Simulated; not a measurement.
Values are calculated unless marked as measured or tabulated.
The einsteinium ion Es31+, configuration [Xe] 4f14.

Code: a radial shooting solver on a logarithmic mesh with Libxc functionals. Model: Dirac Kohn-Sham, PBE, spin-unpolarised, spherical densities, point nucleus.

Energy parts (eV):
total: -914178.43
kinetic: 1179815.00
electron-nucleus: -2351628.49
Hartree: 271604.34
exchange-correlation: -13969.28

Orbitals (lengths in bohr, moments of r in powers of bohr; r(90%) holds 90 % of the orbital's charge):
orbital  occ.  eigenvalue (eV)  r(90%)
1s1/2       2        -139894.1  0.0227
2s1/2       2        -27624.26  0.0800
2p1/2       2        -26714.37  0.0688
2p3/2       4        -21155.54  0.0838
3s1/2       2        -7798.446   0.194
3p1/2       2        -7388.976   0.186
3p3/2       4        -6079.833   0.214
3d3/2       4        -5458.885   0.191
3d5/2       6        -5205.473   0.198
4s1/2       2        -2705.427   0.403
4p1/2       2        -2517.390   0.404
4p3/2       4        -2157.807   0.455
4d3/2       4        -1867.177   0.456
4d5/2       6        -1802.316   0.470
4f5/2       6        -1420.792   0.458
4f7/2       8        -1402.479   0.465
5s1/2       2        -1232.179   0.762
5p1/2       2        -1150.871   0.780
5p3/2       4        -1039.002   0.857
5d3/2       0        -915.0005   0.899
5d5/2       0        -895.0115   0.919
6s1/2       0        -709.4501    1.26

The highest occupied level is 5p3/2 at -1039.0 eV. For comparison, the ionisation energy in NIST's Atomic Spectra Database is 1060 eV (theoretical). In exact Kohn-Sham theory the highest level is minus the ionisation energy, but local and semilocal functionals leave it too shallow, through self-interaction and a potential that decays too fast; potentials with the right tail come closer. Summed over all electrons, <r^2> = 6.845 bohr^2, which gives a Langevin (diamagnetic) susceptibility term of -5.42 x 10^-6 cm^3/mol.

Cost: the calculation behind this took 0.17 s of wall time on one thread (processor not recorded).
